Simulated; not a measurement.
Reactions of CH$_{6}$AlBrSi, SMILES `[SiH3][CH2][AlH][Br]`.

Computed with an electronic-structure code on PBE0-D4/def2-TZVP structures; ΔE is electronic, products minus reactants. CBS: MP2 limit from def2 TZ/QZ plus the TZ coupled-cluster correction, frozen cores. This one scheme is used for every species. Functionals use def2-TZVPP. For Br, Ge outer-core shells are correlated without core-valence functions, which leaves a few kJ/mol of doubt a bond. Scalar relativity is left out up to krypton. One conformer a species, not always the lowest. Close contacts that the SMILES don't draw, and that count in the energies: Br···B 2.29 Å in `[SiH3]BCBr`.

| reaction | PBE-D4 (kJ/mol) | ωB97M-V (kJ/mol) | r2SCAN-D4 (kJ/mol) | ωB97X-V (kJ/mol) | CCSD(T)/CBS(def2) (kJ/mol) |
| --- | --- | --- | --- | --- | --- |
| `[SiH3][CH2][AlH][Br]` + H₂ → `[CH3][AlH][Br]` + SiH₄ | -10 | -13 | -10 | -15 | -10 |
| `[SiH3][CH2][AlH][Br]` + BH₃ → `[BH2][AlH][CH2][SiH3]` + HBr | 183 | 202 | 199 | 198 | 202 |
| `[SiH3][CH2][AlH][Br]` + `CB[SiH3]` → `[AlH2][CH2][SiH3]` + `[SiH3]BCBr` | 198 | 212 | 215 | 214 | 211 |
| `[SiH3][CH2][AlH][Br]` + `F[CH]1[O][GeH2]1` → `F[C@@H]1[O][Ge@H]1[SiH3]` + `[CH3][AlH][Br]` | -28 | -15 | -22 | -17 | -18 |
| `[SiH3][CH2][AlH][Br]` + `COCN` → `NCO[SiH3]` + `C[CH2][AlH][Br]` | -92 | -101 | -99 | -99 | -103 |
| `[SiH3][CH2][AlH][Br]` + `[NH2][AlH][SiH3]` → `[SiH3][CH2][AlH][SiH3]` + `[NH2][AlH][Br]` | 12 | 10 | 11 | 10 | 10 |
| `[SiH3][CH2][AlH][Br]` + `C=CCBr` → `C=[CH][AlH][CH2][SiH3]` + `BrCBr` | 200 | 208 | 212 | 208 | 210 |
| `[SiH3][CH2][AlH][Br]` + `C[SiH](N)Cl` → `[SiH3][CH2][AlH][Cl]` + `C[SiH](N)Br` | 2 | 4 | 3 | 4 | 3 |
| `[SiH3][CH2][AlH][Br]` + NH₃ → `NC[SiH3]` + `[AlH2][Br]` | 113 | 114 | 119 | 108 | 118 |
| `[SiH3][CH2][AlH][Br]` + H₂S → `[SH][AlH][Br]` + `C[SiH3]` | -103 | -101 | -106 | -102 | -102 |

Largest T1 diagnostic: 0.016, for `F[C@@H]1[O][Ge@H]1[SiH3]`.

Wall-clock times of runs on species here (2 to 14 atoms): PBE-D4/def2-TZVPP single point (30 runs), 0.1 to 7 s each on 2 to 4 threads; B97M-V/def2-TZVPP single point (25 runs), 0.15 to 16 s each on 2 to 4 threads; wB97M-V/def2-TZVPP single point (30 runs), 0.15 to 27 s each on 2 to 4 threads; PBE0-D4/def2-TZVP vibrational analysis (25 runs), 0.15 s to 5.2 min each on 2 to 4 threads, plus one NVIDIA H100 GPU for one of the runs. They ran on various AMD EPYC, Arm Neoverse and Intel Xeon processors (where recorded). Some hosts and some GPUs were shared, and the program was a development build.
